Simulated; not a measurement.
The numbers below are computed, except where a source is named.
The fermium ion Fm51+, 49 electrons, occupied as [Kr] 4d10 4f3. Code: a radial shooting solver on a logarithmic mesh with Libxc functionals. Model: scalar-relativistic Kohn-Sham, LDA (Slater exchange, Perdew-Wang correlation), spin-polarised, spherical densities, point nucleus; open shells are filled with parallel spins first (spin-orbit coupling, left out, can overturn this in heavy ions).

Unscreened Slater integrals over Kohn-Sham orbitals (hartree). They are taken over the spin-up orbitals.

integral     value
F0(4f,4f)   3.4163
F2(4f,4f)   1.8400
F4(4f,4f)   1.2090
F6(4f,4f)  0.88734
F0(4f,4d)   3.2292
F2(4f,4d)   1.6041
F4(4f,4d)   1.0401
G1(4f,4d)   1.5996
G3(4f,4d)   1.1188
G5(4f,4d)  0.82674
F0(4f,4p)   3.2348
F2(4f,4p)   1.6274
G2(4f,4p)   1.2644
G4(4f,4p)  0.93582
F0(4f,4s)   3.3646
G3(4f,4s)   1.1986
F0(4d,4d)   3.1280
F2(4d,4d)   1.5896
F4(4d,4d)   1.0822
F0(4d,4p)   3.1291
F2(4d,4p)   1.5973
G1(4d,4p)   1.9900
G3(4d,4p)   1.2733
F0(4d,4s)   3.2346
G2(4d,4s)   1.6049
F0(4p,4p)   3.1394
F2(4p,4p)   1.6282
F0(4p,4s)   3.2430
G1(4p,4s)   2.1475
F0(4s,4s)   3.3635

Derived for the open shells (J is the average intra-shell exchange parameter used in DFT+U). 4f: F4/F2 = 0.657, F6/F2 = 0.482, J = (286 F2 + 195 F4 + 250 F6)/6435 = 0.1529 hartree.

Time and hardware: the run behind this needed 0.22 s (wall time) on one thread (processor not recorded).
